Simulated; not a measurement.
All-electron atom: Th20+ in [Kr] 4d10 4f14 5s2 5p5.5 5d2 5f0.5 (fractional occupations, a model configuration). Method: scalar-relativistic Kohn-Sham, exchange-only LDA, spin-polarised, spherical densities, point nucleus; open shells are filled with parallel spins first (spin-orbit coupling, left out, can overturn this in heavy ions); computed with a radial shooting solver on a logarithmic mesh with Libxc functionals.

Normalised radial functions P(r) = r R(r), r in bohr:

r,5s up
0.002582,0.2450
0.003389,0.2720
0.004485,0.2912
0.005934,0.2933
0.007851,0.2673
0.01039,0.2008
0.01363,0.0884
0.01804,-0.0751
0.02387,-0.2622
0.03158,-0.4120
0.04179,-0.4301
0.05529,-0.2305
0.07258,0.1578
0.09603,0.5500
0.1271,0.5722
0.1681,0.0268
0.2224,-0.7094
0.2943,-0.8188
0.3863,0.0128
0.5111,1.1330
0.6763,1.4950
0.8948,0.9805
1.184,0.3418
1.567,0.0573
2.056,0.0042
2.721,0.0001
3.6,0.0000

5s up: eigenvalue -677.58 eV, 4 radial nodes at r = 0.0160, 0.0656, 0.170, 0.385 bohr, <r> = 0.669 bohr, 90 % of the charge inside 0.937 bohr.

Run time: the calculation behind this took 0.37 s of wall time on one thread (processor not recorded).
